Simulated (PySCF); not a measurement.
**What settings do to a single point of [Pm(H2O)2]3+**

The sound run of [Pm(H2O)2]3+ (singlet in the valence; each metal's 4f electrons, 4 of them, lie in its core potential, out of spins and levels) uses PySCF 2.14.0, RKS BP86, Pm lcecp-1-SVP with ECP50, O def2-SVP, H def2-SVP; non-relativistic Hamiltonian with scalar-relativistic core potentials where named; density fitting; no spin-orbit coupling, grid (50, 194), threshold 1e-8 Eh and 55 cycles, at the relaxed geometry:

```xyz
7

Pm    0.3438   -1.1222    0.0121
O    -0.0638    0.1828    1.8515
H     0.4195    1.0079    2.1635
H    -0.7455    0.0415    2.5775
O     0.0253    0.1611   -1.8561
H     0.2455   -0.0683   -2.8105
H    -0.3815    1.0763   -1.9380
```

There Pm1 has a Mulliken charge of 2.17 e and the dipole about the centre of mass is 3.17 D. Each run below changes one thing and starts from free metal ions and neutral atoms unless it says otherwise; with 55 cycles, smearing, a level shift and second-order steps follow where DIIS fails, and their cycles count. Energy shifts count from the sound run. On f atoms grids over 110 angular points are at least (60, 302).

```tsv
change	outcome	cycles	energy shift (eV)	largest force component (eV/Å)	charge on Pm1 (e)	dipole about the centre of mass (D)
spin (2S) set to 12, limit 79 cycles	not converged	22	–	–	–	–
threshold 1e-05	converged	9	0.0000	0.02	2.17	3.18
all coordinates × 1.12	converged	12	1.56	3.27	2.22	3.30
start from a density of up to 30 smeared cycles (not counted)	converged	7	0.0000	0.02	2.17	3.17
```

(1) How does the run with this change end: grid (15, 26)?

Unsound on purpose, so not properties of the compound: grid (15, 26).

Forces carry noise of the integration grid, about 0.01 to 0.03 eV/Å.

An lcecp potential fixes the number of 4f electrons, so in runs with it no electron can move into or out of that shell.

Answers

(1) outcome converged, cycles 11, energy shift (eV) 1.24, largest force component (eV/Å) 3.82, charge on Pm1 (e) 2.18, dipole about the centre of mass (D) 3.13.

Timing: 7 timed runs behind this (inputs of 7 atoms; 1 unconverged or failed) lasted 2.4 to 95 s of wall time each (median 3.3 s), on 2 threads of Arm Neoverse V1. The hosts were shared, so the times are rough.
